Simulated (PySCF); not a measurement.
# A survey of 19F NMR shifts

PySCF 2.14 calculation with GFN2-xTB geometry and PBE0/pcSseg-1 with gauge-including orbitals; equivalent nuclei averaged, a single conformation, isolated molecule, no relativistic terms.

Shieldings were converted by a linear fit to measured shifts: 19F: δ = 146.13 − 0.903σ +14.6 on sp3 carbon (rms 6.0 ppm, 223 shifts, 7.0 ppm with the 5 outliers that the fit left out vs CFCl3, solution or neat liquid). Occasional misses reach two or three times the rms, and more in compound classes unlike the fitted ones.

(1) Give the 19F shifts of `CCSC(=O)C(F)(F)F`, `C=C[C@](C)(N)C[SiH2]C(F)F`, `C/N=C/[C@@H]1C[C@]1(F)C(F)F`, `C=C1/C(=C\F)C[C@@H]1C#N`.

(2) Order these by 19F shift, lowest first.
A. CSCC(=O)C(F)(F)F
B. FC(F)(F)C1=NCCCC1
C. C=C1C[C@H](C#N)/C1=C\F

Answers

(1) 
| compound | environment | δ (ppm) |
| --- | --- | --- |
| CCSC(=O)C(F)(F)F | fluorine of a CF3 group (×3) | -71.0 |
| [CH2:1]=[CH:2][C@:3]([CH3:4])([NH2:5])[CH2:6][SiH2:7][CH:8]([F:9])[F:10] | F10: fluorine of a CF2 group | -137.5 |
| [CH2:1]=[CH:2][C@:3]([CH3:4])([NH2:5])[CH2:6][SiH2:7][CH:8]([F:9])[F:10] | F9: fluorine of a CF2 group | -137.7 |
| [CH3:1]/[N:2]=[CH:3]/[C@@H:4]1[CH2:5][C@:6]1([F:7])[CH:8]([F:9])[F:10] | F10: fluorine of a CF2 group | -115.6 |
| [CH3:1]/[N:2]=[CH:3]/[C@@H:4]1[CH2:5][C@:6]1([F:7])[CH:8]([F:9])[F:10] | F9: fluorine of a CF2 group | -115.7 |
| [CH3:1]/[N:2]=[CH:3]/[C@@H:4]1[CH2:5][C@:6]1([F:7])[CH:8]([F:9])[F:10] | F7: fluorine on an sp3 carbon | -184.2 |
| C=C1/C(=C\F)C[C@@H]1C#N | vinylic fluorine | -115.8 |

(2) C (-123.2 ppm, vinylic fluorine), B (-77.1 ppm, fluorine of a CF3 group), A (-68.7 ppm, fluorine of a CF3 group).

Run times: 7 timed runs behind this (PBE0/pcSseg-1 NMR shielding; inputs of 14 to 23 atoms) took 23 s to 2.3 min of wall time each (median 44 s), on one thread of Arm Neoverse V1 or Intel Xeon at 2.7 GHz (where recorded). Some hosts were shared with other jobs.
